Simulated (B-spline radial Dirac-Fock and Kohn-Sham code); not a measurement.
X-ray form factors of protactinium in several charge states

Calculated with a B-spline atomic structure program, using configuration-average Dirac-Fock orbitals.

Configurations: Pa⁷⁶⁺ [Ne] 3s2 3p3; Pa⁷⁹⁺ [Ne] 3s2; Pa⁸²⁺ [He] 2s2 2p5; Pa⁸³⁺ [He] 2s2 2p4; Pa⁸⁷⁺ [He] 2s2; Pa⁸⁸⁺ [He] 2s1; Pa⁹⁰⁺ 1s1. The first column is f₀ of Pa⁷⁶⁺, the others are differences from it.

```
s (Å⁻¹)   Pa⁷⁶⁺  Δ Pa⁷⁹⁺  Δ Pa⁸²⁺  Δ Pa⁸³⁺  Δ Pa⁸⁷⁺  Δ Pa⁸⁸⁺  Δ Pa⁹⁰⁺
      0  15.000   -3.000   -6.000   -7.000  -11.000  -12.000  -14.000
    0.1  14.990   -2.995   -5.991   -6.991  -10.990  -11.990  -13.990
    0.2  14.958   -2.980   -5.965   -6.964  -10.960  -11.959  -13.958
    0.3  14.906   -2.954   -5.923   -6.920  -10.911  -11.909  -13.906
    0.4  14.834   -2.919   -5.863   -6.859  -10.843  -11.839  -13.834
    0.5  14.742   -2.874   -5.787   -6.781  -10.756  -11.749  -13.742
    0.7  14.501   -2.758   -5.591   -6.578  -10.530  -11.516  -13.502
    0.9  14.192   -2.610   -5.339   -6.318  -10.238  -11.216  -13.193
    1.1  13.822   -2.434   -5.040   -6.009   -9.891  -10.859  -12.824
    1.4  13.177   -2.134   -4.527   -5.477   -9.288  -10.236  -12.181
```
